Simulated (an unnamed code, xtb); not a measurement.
One start relaxed at several levels (xtb for GFN2-xTB, else the unnamed code in def2-TZVP; correlated levels with the program's default frozen cores; the unnamed code runs restricted): AlH2F, start shape: trigonal planar.

```xyz
4

Al    -0.0584     0.0356    -0.0076
H     -0.1434     1.2196    -1.0945
H     -1.3396    -0.3163     0.9009
F      1.5413    -0.9389     0.2012
```
Charge 0, spin multiplicity 1.

Bonds are judged by distance (1.2 times the sum of covalent radii, 1.32 for bridging hydrogen, 1.5 where pieces are held stiffly; atoms across a flat four-ring of two O, N, S or halogen bridges, and doubly bridged s-block atoms, are not joined).

| level | first stationary point | lowering from it (kcal/mol) | final structure | point group | Al–F bonds (Å) | Al–H bonds (Å) | lowest mode (cm⁻¹) | rough cost (core-s, shared machine) |
|---|---|---|---|---|---|---|---|---|
| GFN2-xTB | minimum | 0.0 | same bonds, trigonal planar | C2v | 1.642 | 1.528 | 419 | - |
| HF | minimum | 0.0 | same bonds, trigonal planar | C2v | 1.630 | 1.567 | 595 | 8 |
| CAM-B3LYP | minimum | 0.0 | same bonds, trigonal planar | C2v | 1.648 | 1.566 | 560 | 20 |
| MP2 | minimum | 0.0 | same bonds, trigonal planar | C2v | 1.656 | 1.567 | 563 | 20 |
| CCSD(T) | minimum | 0.0 | same bonds, trigonal planar | C2v | 1.652 | 1.571 | 558 | 100 |
